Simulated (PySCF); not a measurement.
Match the calculated data to a structure.

- UV, first state: lowest singlet excitation: 7.61 eV (163 nm, f = 0.000) [TDDFT wB97X-D/def2-SVPD]
- UV, strongest line: among the 8 lowest singlet transitions: S6 at 8.39 eV (148 nm, f = 0.058) [TDDFT wB97X-D/def2-SVPD]
- Polarisability: 85.3 au [wB97X-D/def2-SVPD]
- Dipole: 4.47 D [wB97X-D/def2-SVPD]
- Rotational structure: rotational constants A, B, C: 3.487, 1.208, 1.110 GHz [GFN2-xTB]
- Triplet: lowest triplet excitation (Tamm–Dancoff): 6.51 eV [TDA wB97X-D/def2-SVPD]

Electronic properties: PySCF, gas phase, density fitting. Levels stand in brackets. The structure is a single GFN2-xTB conformer in the gas phase; no vibrational or solvent corrections.

Problem. Which candidate is it?
A. `CC(=O)[Si@@H]1C=CCN1`
B. `C[Si@@H]1CC[C@@H](C#N)O1`
C. `C=C1CN[Si@H]1C(C)=O`
D. `Cn1cccc1O[SiH3]`

Solution. B. It is `C[Si@@H]1CC[C@@H](C#N)O1`. Numbering: `[CH3:1][Si@@H:2]1[CH2:3][CH2:4][C@@H:5]([C:6]#[N:7])[O:8]1`. Its formula, C5H9NOSi, gives 3 degrees of unsaturation: 1 ring and 2 π bonds in the structure found. The optimised geometry has point group C1 and is an asymmetric top.

The others, at the same levels:
- `CC(=O)[Si@@H]1C=CCN1` fails: its computed lowest singlet excitation is 3.35 eV (370 nm, f = 0.001) (against 7.61 eV), lowest triplet excitation (Tamm–Dancoff) is 2.73 eV (against 6.51 eV) and strongest line among the 8 lowest singlet transitions is S3 at 5.80 eV (214 nm, f = 0.041) (against S6 at 8.39 eV).
- `Cn1cccc1O[SiH3]` fails: its computed lowest singlet excitation is 5.39 eV (230 nm, f = 0.000) (against 7.61 eV), lowest triplet excitation (Tamm–Dancoff) is 4.42 eV (against 6.51 eV) and strongest line among the 8 lowest singlet transitions is S2 at 6.13 eV (202 nm, f = 0.130) (against S6 at 8.39 eV).
- `C=C1CN[Si@H]1C(C)=O` fails: its computed lowest singlet excitation is 3.26 eV (380 nm, f = 0.002) (against 7.61 eV), lowest triplet excitation (Tamm–Dancoff) is 2.65 eV (against 6.51 eV) and strongest line among the 8 lowest singlet transitions is S7 at 6.56 eV (189 nm, f = 0.031) (against S6 at 8.39 eV).

Each candidate is one conformer, not necessarily the lowest. The conformers computed, where there is a choice (atom-mapped SMILES and torsion angles):
- `[CH3:1][n:2]1[cH:3][cH:4][cH:5][c:6]1[O:7][SiH3:8]`: C5–C6–O7–Si8 -1°
- `[CH2:1]=[C:2]1[CH2:3][NH:4][Si@H:5]1[C:6]([CH3:7])=[O:8]`: N4–Si5–C6–C7 32°

The conformers of `C[Si@@H]1CC[C@@H](C#N)O1` and `CC(=O)[Si@@H]1C=CCN1` aren't listed.

Cost: 4 timed runs behind this (TDDFT wB97X-D/def2-SVPD; inputs of 17 atoms) took 91 s to 2 min of wall time each, on one thread of Arm Neoverse N1. The hosts were shared with other jobs.
